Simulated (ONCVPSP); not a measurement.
## Building the ONCV potential for Sn (PBE, fully relativistic).

Input for ONCVPSP 4.0.1:

```
# ATOM AND REFERENCE CONFIGURATION
# atsym  z   nc   nv     iexc    psfile
  Sn 50.00    8    3        4      upf
#
#   n    l    f
    1    0    2.00
    2    0    2.00
    2    1    6.00
    3    0    2.00
    3    1    6.00
    3    2   10.00
    4    0    2.00
    4    1    6.00
    4    2   10.00
    5    0    2.00
    5    1    2.00
#
# PSEUDOPOTENTIAL AND OPTIMIZATION
# lmax
    2
#
#   l,   rc,      ep,       ncon, nbas, qcut
    0    1.65    0.00    4    8    3.10
    1    2.10    0.00    4    9    4.70
    2    1.20    0.00    3    8   11.60
#
# LOCAL POTENTIAL
# lloc, lpopt,  rc(5),   dvloc0
    4    5    0.95    6.00
#
# VANDERBILT-KLEINMAN-BYLANDER PROJECTORs
# l, nproj, debl
    0    3    2.30
    1    2    2.20
    2    2    2.10
#
# MODEL CORE CHARGE
# icmod, fcfact, rcfact
    1    0.55    0.00
#
# LOG DERIVATIVE ANALYSIS
# epsh1, epsh2, depsh
   -2.00    5.00    0.02
#
# OUTPUT GRID
# rlmax, drl
    6.00    0.01
#
# TEST CONFIGURATIONS
# ncnf
    4
# nvcnf
#   n    l    f
    3
    4    2   10.00
    5    0    2.00
    5    1    1.00
#
    3
    4    2   10.00
    5    0    2.00
    5    1    0.00
#
    3
    4    2   10.00
    5    0    1.00
    5    1    0.00
#
    3
    4    2   10.00
    5    0    1.00
    5    1    3.00
#
```

Command:

```bash
oncvpspr.x < Sn.dat > Sn.out
```

Resulting log (shortened: citation, most of the input echo, consistency checks and plot data are left out):

```
ONCVPSP  (Optimized Norm-Conservinng Vanderbilt PSeudopotential)
relativistic version 4.0.1

#   n    l    f        energy (Ha)
    1    0    2.00    -1.0655522D+03
    2    0    2.00    -1.6081147D+02
    2    1    6.00    -1.4173040D+02    -1.5020618D+02
    3    0    2.00    -3.1033947D+01
    3    1    6.00    -2.5179414D+01    -2.6727132D+01
    3    2   10.00    -1.7251231D+01    -1.7570684D+01
    4    0    2.00    -4.9179469D+00
    4    1    6.00    -3.2084411D+00    -3.4865520D+00
    4    2   10.00    -9.3353190D-01    -9.7179204D-01
    5    0    2.00    -3.8738232D-01
    5    1    2.00    -1.3070758D-01    -1.4702796D-01

Reference configufation results
  iterations    25
  all-electron total energy (Ha)   -6.17900165D+03

Begin loop to  construct optimized pseudo wave functions
and semi-local pseudopoentials for all angular momenta

   Wellstate for l =  0  n =  7 kap= -1
     eigenvalue =   1.9126
     asymptotic potential =   2.4126
     half-point radius =  4.1150

   Wellstate for l =  0  n =  8 kap= -1
     eigenvalue =   4.2126
     asymptotic potential =   4.7126
     half-point radius =  3.7612

Calculating optimized projector #   1

 for l=   0

    Fraction of norm inside rc  0.178430
    Optimizing pswf for qcut=   3.11 a_B^-1,  ecut=   4.83 Ha

optimize: ERROR ps0norm > uunorm, code will stop
```

The run stopped because the continuity conditions at rc already need more norm inside rc than the all-electron wave has, so norm conservation cannot be met.

The run took about 0.58 s on one core of a shared server CPU.
